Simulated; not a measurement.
Ds, 110 electrons, occupied as [Rn] 5f14 6d9 7s1 (a chosen configuration; the ground configuration is not known).

Calculated with a radial shooting solver on a logarithmic mesh with Libxc functionals: Dirac Kohn-Sham, PBE, spin-unpolarised, spherical densities, finite nucleus; open shells fill j = l - 1/2 first; Fermi nuclear charge, rms radius 6.05 fm (estimated from 0.836 A^(1/3) + 0.57 fm).

Energy parts (eV):
part                       energy
total                 -1226197.97
kinetic                1715054.82
electron-nucleus      -3363402.43
Hartree                 440588.48
exchange-correlation    -18438.85

Orbitals (lengths in bohr, moments of r in powers of bohr; r(90%) holds 90 % of the orbital's charge):
orbital  occ.  eigenvalue (eV)  r(90%)
1s1/2       2        -182191.0  0.0193
2s1/2       2        -36678.80  0.0673
2p1/2       2        -35721.31  0.0569
2p3/2       4        -25936.93  0.0743
3s1/2       2        -9767.789   0.164
3p1/2       2        -9297.675   0.156
3p3/2       4        -6942.687   0.188
3d3/2       4        -6200.923   0.167
3d5/2       6        -5789.077   0.175
4s1/2       2        -2752.785   0.340
4p1/2       2        -2523.446   0.338
4p3/2       4        -1857.796   0.396
4d3/2       4        -1499.223   0.394
4d5/2       6        -1389.574   0.409
4f5/2       6        -918.4241   0.393
4f7/2       8        -886.4244   0.400
5s1/2       2        -693.9827   0.663
5p1/2       2        -592.5775   0.680
5p3/2       4        -405.2723   0.799
5d3/2       4        -257.1617   0.865
5d5/2       6        -230.3537   0.903
5f5/2       6         -57.7337    1.13
5f7/2       8         -52.3783    1.16
6s1/2       2        -116.8651    1.38
6p1/2       2         -81.6396    1.50
6p3/2       4         -45.1879    1.87
6d3/2       4          -7.2085    2.84
6d5/2       5          -4.8124    3.20
7s1/2       1          -7.9831    3.94

The highest occupied level is 6d5/2 at -4.812 eV. The density falls to 0.001 e/bohr^3 at r = 4.45 bohr.

Run time: the calculation behind this needed 0.23 s on one thread (processor not recorded).
